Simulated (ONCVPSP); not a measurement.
**Plane-wave convergence, ONCV potential for manganese (Mn)**

manganese, optimised norm-conserving Vanderbilt (ONCV), made with ONCVPSP 4.0.1 (PBE, scalar-relativistic). Core [Ar], reference 3d5 4s1 4p1. Waves: 4s: rc 2.75 bohr, ncon 3, nbas 8, qcut 1.9 1/bohr, 2 projectors, debl 2.8 Ha; 4p: rc 2.35 bohr, ncon 3, nbas 6, qcut 3.3 1/bohr, 1 projector; 3d: rc 1.55 bohr, ncon 3, nbas 8, qcut 10.7 1/bohr, local. Local part: the d channel. Core correction: Teter function, fcfact 1.75, rcfact 1.35.

For each optimised wave give the share of its norm inside rc, the residual kinetic energy above qcut (Ha) and the cutoffs (Ha) for errors of 10, 1, 0.1 and 0.01 mHa per electron.

```csv
wave,norm inside rc,residual KE,10 mHa,1 mHa,0.1 mHa,0.01 mHa
4s,0.466,3.7e-03,0.7,5.9,26.2,53.4
s projector 2,0.171,4.6e-01,8.2,31.8,51.3,101.1
4p,0.116,1.3e-05,0.7,2.2,4.3,5.8
3d,0.763,3.4e-07,34.4,41.4,46.7,51.3
```

The occupied waves need 41 Ha and 47 Ha for 1 and 0.1 mHa. Note: ghosts flagged at negative energy: s at -61.2 eV, p at -66.6 eV; GHOST(+) flagged for s at 101.4 eV. A true bound ghost makes a file unfit for plane-wave use. 1 of 4 tests not solved or not reliable.

Timing: the ONCVPSP run behind this needed 3.4 s of wall time on one thread (processor not recorded).
